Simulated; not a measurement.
Results of a calculation; reference values are marked as such.
Be III, 2 electrons, occupied as 1s1.5 2s0.5 (fractional occupations, a model configuration). Level of theory: scalar-relativistic Kohn-Sham, BP86, spin-polarised, spherical densities, point nucleus; open shells are filled with parallel spins first (a radial shooting solver on a logarithmic mesh with Libxc functionals).

X-ray form factor f0, the Fourier transform of the density (f0(0) = 2):

sin(theta)/lambda (1/angstrom)  f0 (electrons)
0.05                                     1.957
0.1                                      1.844
0.15                                     1.698
0.2                                      1.552
0.25                                     1.427
0.3                                      1.325
0.4                                      1.172
0.5                                      1.044
0.6                                      0.920
0.8                                      0.685
1                                        0.493
1.25                                     0.323
1.5                                      0.213
2                                        0.098

The run behind this needed 0.05 s of wall time on one thread of Arm Neoverse V2. The host was shared, so the time is rough.
